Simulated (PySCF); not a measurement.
CH4ClGaO, SMILES [CH3][Ga]([Cl])[OH].

The structure is a stationary point at TPSSh-D3(BJ)/def2-SVP. The structure was generated by enumeration; whether it is a known compound was not checked. One conformer was computed; it need not be the lowest.

Two levels are set side by side: PBE/def2-TZVP (PySCF) and r2SCAN/def2-TZVP (PySCF). Same geometry, gas phase. Differences are taken from unrounded values.

| quantity | PBE |
|---|---|
| orbital gap (eV) | 5.82 |
| highest occupied level (eV) | -7.22 |
| lowest empty level (eV) | -1.40 |
| dipole moment (D) | 1.36 |
| mean polarisability (bohr³) | 56.5 |

Question: These are the PBE values. What does r2SCAN give? (The exact figures need the calculation; the answer reports its results.)

Answer: 
```json
[
 {"quantity": "orbital gap (eV)", "r2SCAN": "6.44", "PBE minus r2SCAN": "-0.62"},
 {"quantity": "highest occupied level (eV)", "r2SCAN": "-7.57", "PBE minus r2SCAN": "0.35"},
 {"quantity": "lowest empty level (eV)", "r2SCAN": "-1.13", "PBE minus r2SCAN": "-0.27"},
 {"quantity": "dipole moment (D)", "r2SCAN": "1.40", "PBE minus r2SCAN": "-0.04"},
 {"quantity": "mean polarisability (bohr³)", "r2SCAN": "54.7", "PBE minus r2SCAN": "1.8"}
]
```

Rough cost on one machine, each run with all the roots and properties that it gave: r2SCAN against PBE about 3 times.
